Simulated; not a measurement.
`FC/C(F)=C\C(F)(F)F` + H₂ → `F/C=C/C(F)(F)F` + `CF` at 500 K and 1 bar (hydrogenolysis of a C–C bond).

Program: an electronic-structure code. Geometries: PBE0-D4/def2-TZVP. ΔE: electronic, gas phase. CBS: MP2 limit from def2 TZ/QZ plus the TZ coupled-cluster correction, frozen cores. This one scheme is used for every species. Double bonds are as drawn, so ΔE can hold a change between cis and trans. Each species was taken in one conformer, which may not be the lowest.

| species | CCSD(T)/CBS energy (Eh) | H − E (kJ/mol) | S (J/(mol·K)) |
| --- | --- | --- | --- |
| `FC/C(F)=C\C(F)(F)F` | -652.93983 | 242.6 | 471.9 |
| H₂ | -1.17544 | 41.0 | 145.5 |
| `F/C=C/C(F)(F)F` | -514.50049 | 174.6 | 397.4 |
| `CF` | -139.63461 | 122.2 | 244.8 |

H − E and S are ideal-gas, rigid-rotor, harmonic terms from PBE0-D4/def2-TZVP, for one conformer and one mirror image of each species. For small species the MP2-based limit differs from directly extrapolated CCSD(T) by up to some mEh (0.8 for H₂); such offsets cancel only in part. 1 Eh = 2625.50 kJ/mol, R = 8.31446 J/(mol·K).

Task: By hand: ΔE, ΔH, ΔS and ΔG.

Result: ΔE = (-514.50049) + (-139.63461) − (-652.93983) − (-1.17544) = -0.01983 Eh = -52.1 kJ/mol. Δ(H − E) = 174.6 + 122.2 − 242.6 − 41.0 = 13.2, so ΔH = -38.9 kJ/mol. ΔS = 397.4 + 244.8 − 471.9 − 145.5 = 24.8 J/(mol·K). ΔG = -38.9 − 500 × (24.8)/1000 = -51.3 kJ/mol.

Task: By hand: the equilibrium constant, and the temperature at which ΔG would vanish if ΔH and ΔS stayed fixed.

Result: log₁₀ K = −ΔG/(RT ln 10) = 5.4. ΔH and −TΔS have one sign here, so there is no such temperature.

ΔH outweighs TΔS. A doubt of 5 kJ/mol in ΔE shifts log₁₀ K by 0.5 here. Other conformers and mirror images would add mixing entropy, several J/(mol·K) or more a flexible species. Modes under 60 cm⁻¹, often nearly free rotors, make the harmonic entropy too high. These are equilibria of isolated gas molecules and say nothing of rates. Largest T1 diagnostic: 0.012 (customary marks: 0.02 for closed shells, 0.045 for open ones).

Wall-clock times of runs on species here (2 to 12 atoms): PBE0-D4/def2-TZVP relaxation (4 runs), 0.15 s to 3.1 min each on 2 threads, plus one NVIDIA H100 GPU for 2 of the runs; PBE0-D4/def2-TZVP vibrational analysis (4 runs), 0.15 s to 1.9 min each on 2 threads, plus one NVIDIA H100 GPU for 2 of the runs. The processor was AMD EPYC 7R13 (where recorded). Some hosts and some GPUs were shared, so the times are rough. The program was a development build.
